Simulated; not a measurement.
Input (wB97X-V/def2-TZVP):

Input:
```yaml
crystal:
  periodic: [false, false, false]
  atoms:
    - {symbol: Al, position_ang: [0.03958841, 0.04681666, 1.24054005]}
    - {symbol: Al, position_ang: [-0.03958841, -0.04681666, -1.24054005]}
    - {symbol: H, position_ang: [1.32878707, -0.34647556, 2.14043714]}
    - {symbol: H, position_ang: [-1.19064031, 0.50984583, 2.18852106]}
    - {symbol: H, position_ang: [1.19064031, -0.50984583, -2.18852106]}
    - {symbol: H, position_ang: [-1.32878707, 0.34647556, -2.14043714]}
basis:
  gaussian:
    orbitals: def2-TZVP
hamiltonian:
  xc: {name: wB97X-V}
total_charge: -1
magnetization: {spin_polarized: true, initial_magnetization: 1}
relax: {f_tol: 0.003, max_steps: 100}
```

Output:

```
Functional definition: wB97X-V
integrals: 0.04 GiB planned
694 factors; their error is unknown
integrals: 0.07 GiB planned
256 factors; integrals over basis functions are off by at most 3.5e-6 eV
mean field: 0.51 GiB planned
mean field evaluation 1: about -13256.2268 eV, gradient 8.1e0 eV
mean field evaluation 2: about -13256.9058 eV, gradient 3.1e0 eV
mean field evaluation 4: about -13256.9769 eV, gradient 2.3e-1 eV
mean field evaluation 8: about -13256.9928 eV, gradient 1.8e-2 eV
mean field evaluation 16: about -13256.9928 eV, gradient 4.8e-5 eV
mean field -13256.99283074 eV, -487.1855006173 hartree, gradient 4.8e-5 eV, S^2 0.753581; 0 other end points of the search recorded, 0 dependent functions left out
the calculation of the forces begins
reference -13256.99282980 eV, -487.1855005827 hartree; 16, 15 occupied and 82, 83 virtual orbitals, 694 factors
relax step   1: F+E_penalty+E_count = -13256.99283074 eV  Δ(F+E_penalty+E_count) = +0.000e0 eV  max|allowed force component| = 1.381e-1 eV/Å  Δτ_max = 0.0000 Å  (31 SCF iters, accepted)
these checks for a lower state are left out or cut short: starts, cluster_reference, orbital_swaps, neighbouring_geometries, increment
integrals: 0.04 GiB planned
694 factors; their error is unknown
integrals: 0.07 GiB planned
256 factors; integrals over basis functions are off by at most 3.5e-6 eV
mean field: 0.51 GiB planned
mean field -13256.99354236 eV, -487.1855267687 hartree, gradient 1.2e-5 eV, S^2 0.753583; 0 other end points of the search recorded, 0 dependent functions left out
the calculation of the forces begins
reference -13256.99354141 eV, -487.1855267339 hartree; 16, 15 occupied and 82, 83 virtual orbitals, 694 factors
relax step   2: F+E_penalty+E_count = -13256.99354236 eV  Δ(F+E_penalty+E_count) = -7.116e-4 eV  max|allowed force component| = 1.709e-2 eV/Å  Δτ_max = 0.0066 Å  (30 SCF iters, accepted)
these checks for a lower state are left out or cut short: starts, cluster_reference, orbital_swaps, neighbouring_geometries, increment
integrals: 0.04 GiB planned
694 factors; their error is unknown
integrals: 0.07 GiB planned
256 factors; integrals over basis functions are off by at most 3.5e-6 eV
mean field: 0.51 GiB planned
mean field -13256.99359274 eV, -487.1855286201 hartree, gradient 8.3e-5 eV, S^2 0.753582; 0 other end points of the search recorded, 0 dependent functions left out
the calculation of the forces begins
reference -13256.99359179 eV, -487.1855285853 hartree; 16, 15 occupied and 82, 83 virtual orbitals, 694 factors
relax step   3: F+E_penalty+E_count = -13256.99359274 eV  Δ(F+E_penalty+E_count) = -5.038e-5 eV  max|allowed force component| = 1.675e-3 eV/Å  Δτ_max = 0.0019 Å  (27 SCF iters, accepted)
integrals: 0.04 GiB planned
694 factors; their error is unknown
integrals: 0.07 GiB planned
256 factors; integrals over basis functions are off by at most 3.5e-6 eV
mean field: 0.51 GiB planned
mean field evaluation 32: about -13256.9057 eV, gradient 3.1e0 eV
mean field -13256.99359274 eV, -487.1855286201 hartree, gradient 8.3e-5 eV, S^2 0.753582; 1 other end points of the search recorded, 0 dependent functions left out
the calculation of the forces begins
reference -13256.99359179 eV, -487.1855285853 hartree; 16, 15 occupied and 82, 83 virtual orbitals, 694 factors
Total energy: -13256.99359179 eV, -487.1855285853 hartree
Atom 0 at     0.039419     0.046616     1.235219 Å, force     0.000024     0.000028     0.000741 eV/Å
Atom 1 at    -0.039419    -0.046616    -1.235219 Å, force    -0.000024    -0.000028    -0.000741 eV/Å
Atom 2 at     1.329550    -0.346746     2.140191 Å, force    -0.001675     0.000565    -0.000045 eV/Å
Atom 3 at    -1.191418     0.510099     2.188305 Å, force     0.001670    -0.000571    -0.000109 eV/Å
Atom 4 at     1.191418    -0.510099    -2.188305 Å, force    -0.001670     0.000571     0.000109 eV/Å
Atom 5 at    -1.329550     0.346746    -2.140191 Å, force     0.001675    -0.000565     0.000045 eV/Å
Dipole moment:    -0.000000    -0.000000    -0.000000 e Å
```
